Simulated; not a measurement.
The gradient vanishes at this geometry of W(O)F4 (point group C3v).

```xyz
6

W      0.0728    -0.0418     0.0675
O      1.2316    -0.7011     1.1385
F     -1.2283     0.7035    -1.1387
F      0.0807     1.6143     0.8502
F      1.0814    -0.3353    -1.4331
F     -1.2383    -1.2396     0.5157
```
Charge 0, spin multiplicity 1.

Task: Is this stationary point a minimum or a saddle point for r2SCAN/def2-TZVP with def2 ECPs, unrestricted as run? Give the evidence from the Hessian.

Result: Minimum, but a local one: this is a trigonal bipyramid with O axial, whereas the known gas-phase structure of W(O)F4 is a square pyramid (C4v). Modes (cm⁻¹): 86, 89, 214, 214, 290, 338, 338, 613, 725, 725, 729, 1027. No other multiplicity that converged ends lower. At this point <S²> = 0.00. Spin–orbit coupling is left out, which matters for heavy atoms.
